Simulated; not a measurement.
Results of a calculation; reference values are marked as such.
Question: These are the eigenvalues of the occupied orbitals of an atom or ion with whole-number occupations (hartree). Code: a radial shooting solver on a logarithmic mesh with Libxc functionals. Model: Dirac Kohn-Sham, BLYP, spin-unpolarised, spherical densities, finite nucleus; Fermi nuclear charge, rms radius of each element as measured or else 0.836 A^(1/3) + 0.57 fm.

orbital  eigenvalue
1s1/2     -4000.615
2s1/2     -946.4379
2p1/2     -925.9069
2p3/2     -815.2337

Which element is it, and in what charge state? The configuration may be excited. Open shells, if any, are shared by 2j + 1.

Answer: Z = 87, francium, charge +77: Fr77+ in [Ne]. The list shows which subshells hold electrons but not how many an open one holds; the 1s level, -4000.6 hartree, gives Z - s = 89.4 by -(Z - s)^2/2, which with screening and relativity narrows Z to a few neighbours, and the depths of the outer levels then fix element, charge and occupations together.

The calculation behind this needed 0.03 s of wall time on one thread (processor not recorded).
